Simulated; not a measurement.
Species: Th L. Configuration: [Kr] 4d5. All-electron calculation, Dirac Kohn-Sham, PBE, spin-unpolarised, spherical densities, finite nucleus; open shells are shared between the two j in proportion to 2j + 1; Fermi nuclear charge, rms radius 5.7848 fm. Program: a radial shooting solver on a logarithmic mesh with Libxc functionals.

Normalised radial functions P(r) = r R(r) (large component), r in bohr:

r,3d3/2,4p1/2
0.0007179,0.0001,0.0377
0.001046,0.0003,0.0534
0.001535,0.0007,0.0771
0.002236,0.0015,0.1123
0.003283,0.0036,0.1675
0.004781,0.0087,0.2502
0.007019,0.0215,0.3762
0.01022,0.0526,0.5479
0.01501,0.1289,0.7572
0.02186,0.2978,0.9219
0.03209,0.6521,0.8713
0.04674,1.2587,0.3750
0.06862,2.0866,-0.5977
0.09995,2.7130,-1.3194
0.1467,2.5357,-0.6206
0.2154,1.4689,1.3326
0.3138,0.4475,2.1240
0.4606,0.0508,1.0297
0.6709,0.0015,0.1564
0.985,0.0000,0.0046
1.435,0.0000,0.0000

3d3/2: eigenvalue -5825.3 eV, 0 radial nodes, <r> = 0.137 bohr, 90 % of the charge inside 0.212 bohr. 4p1/2: eigenvalue -3243.6 eV, 2 radial nodes at r = 0.0550, 0.167 bohr, <r> = 0.302 bohr, 90 % of the charge inside 0.433 bohr.

The run behind this needed 0.09 s of wall time on one thread (processor not recorded).
